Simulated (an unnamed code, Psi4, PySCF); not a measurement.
Species: C$_{3}$H$_{13}$NSi$_{2}$ (charge 0, singlet). SMILES: C[SiH2]N[SiH](C)C
Structure (B3LYP-D3(BJ)/def2-TZVP (unnamed code) minimum search):
```
N
H 1 1.0105
Si 1 1.7311 2 114.65
Si 1 1.7353 2 115.41 3 173.40
H 3 1.4848 1 107.40 2 14.90
H 3 1.4856 5 108.86 1 -118.69
H 4 1.4898 1 111.35 2 -80.18
C 4 1.8717 7 108.02 1 119.23
H 8 1.0920 4 111.23 7 175.05
H 8 1.0920 9 108.19 4 -122.99
H 8 1.0923 9 108.00 10 -116.00
C 3 1.8718 5 109.40 6 -117.92
H 12 1.0917 3 110.91 5 178.91
H 12 1.0920 13 108.01 3 -121.78
H 12 1.0930 13 107.92 14 -116.74
C 4 1.8720 7 107.79 1 -120.00
H 16 1.0922 4 111.00 7 -176.82
H 16 1.0926 17 108.21 4 -121.82
H 16 1.0928 17 107.97 18 -115.99
```

Property: vertical triplet-singlet gap, E(triplet) - E(singlet), in eV. Set-up: no spin-orbit coupling; open shells spin-unrestricted; non-relativistic; each state is the SCF solution reached for its charge and spin; 6-311+G** with 5d, 6d on Na to Ar in the unnamed code; dispersion terms only where a functional's name holds one; 6-31G* and kin with 6d, 5d where marked; frozen cores in correlated levels. First-principles rows: single points at B3LYP-D3(BJ) geometries (unnamed code). Levels can end on unlike triplets.

```tsv
level	program	vertical triplet-singlet gap, E(triplet) - E(singlet) (eV)
HF/6-31G*	unnamed code	6.48
HF/6-311+G**	unnamed code	5.41
PBE/6-31G*	unnamed code	5.82
PBE/6-311+G**	unnamed code	5.33
B3LYP/STO-3G	unnamed code	8.10
B3LYP/3-21G	unnamed code	6.34
B3LYP/6-31G*	unnamed code	6.21
B3LYP/6-311+G**	unnamed code	5.68
M06-2X/6-31G* (5d)	PySCF	6.55
wB97X-D/6-31G*	Psi4	6.65
MP2/6-31G*	unnamed code	6.97
MP2/6-311+G**	unnamed code	6.32
PBE/def2-TZVPD	unnamed code	5.40
wB97M-V/def2-TZVPD	unnamed code	6.21
```

No value to compare with is used here. The 12 habitual levels span 5.33 (PBE/6-311+G**) to 8.10 eV (B3LYP/STO-3G); PBE/def2-TZVPD gives 5.40.

The levels are drawn from those run, B3LYP/6-31G* more often than the rest, none by its result; left out are runs that failed, that the program found above a lower state of the same kind, or whose <S^2> lies over 0.5 above the pure value.
